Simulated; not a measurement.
6 gas-phase steps of d-block species, written in SMILES but for small gases and atoms, in each of which the number of molecules changes. Reaction energies in eV, right side less left side, on B3LYP-D3(BJ)/def2-TZVP stationary points reached from drawn starts (curvature not checked).

```csv
row,step,r2SCAN/def2-TZVPP,wB97M-V/def2-TZVPP
1,[O]=[Mo](=[O])=[O] + H2S → [O]=[Mo](=[O])([OH])[SH],-3.13,-3.18
2,0.5 O2 (multiplicity 3) + [O]=[Ru](=[O])=[O] → [O]=[Ru](=[O])(=[O])=[O],-2.01,?
3,[Cl][Ti]([Cl])([Cl])[Cl] + H2O → [OH2]->[Ti]([Cl])([Cl])([Cl])[Cl],-0.42,-0.45
4,[MoH6] → [MoH4] (multiplicity 3) + H2,0.55,0.45
5,[WH6] → [WH4] (multiplicity 3) + H2,0.75,0.72
6,[O]=[Mo](=[O])([OH])[SH] → [O]=[Mo](=[O])=[S] + H2O,2.86,2.92
```

No zero-point or thermal terms; singlets are restricted closed shells; open shells are unrestricted; no spin–orbit coupling. The spin states of the d-block species are the ones drawn and need not be the lowest. One arrangement of each flexible species, with no search for the lowest.

Codes used: the program. All values are computed, each at the level named. Elements past Kr take the def2 small-core potentials, without spin–orbit coupling.

The rows were drawn at random from the listed steps of this kind that kept their bonds on relaxing, hold no state known to be excited and rest on sound references (no strong spin contamination, no T1 past 0.05 where coupled cluster ran); sets that span under 5 kcal/mol aren't shown. They stand in the order of the third column.

Q: Fit a straight line y = a + b·x through the complete rows, with x the r2SCAN/def2-TZVPP and y the wB97M-V/def2-TZVPP value, and use it for row 2. How does it compare with the computed value?

A: Means over the 5 complete rows: x 0.122, y 0.092. Σ(x − x̄)(y − ȳ) = 19.225 and Σ(x − x̄)² = 18.943, so b = 1.015 and a = 0.092 − 1.015 × (0.122) = -0.032 eV. The residuals have rms 0.043 and median size 0.029 eV; without the fit y − x has mean -0.030 and median -0.030 eV. For row 2 the line gives -0.032 + 1.015 × (-2.01) = -2.07 eV. The computed wB97M-V/def2-TZVPP value is -0.78 eV, 1.29 eV above the line. wB97M-V/def2-TZVPP is a functional with errors of its own, not an exact or measured value.
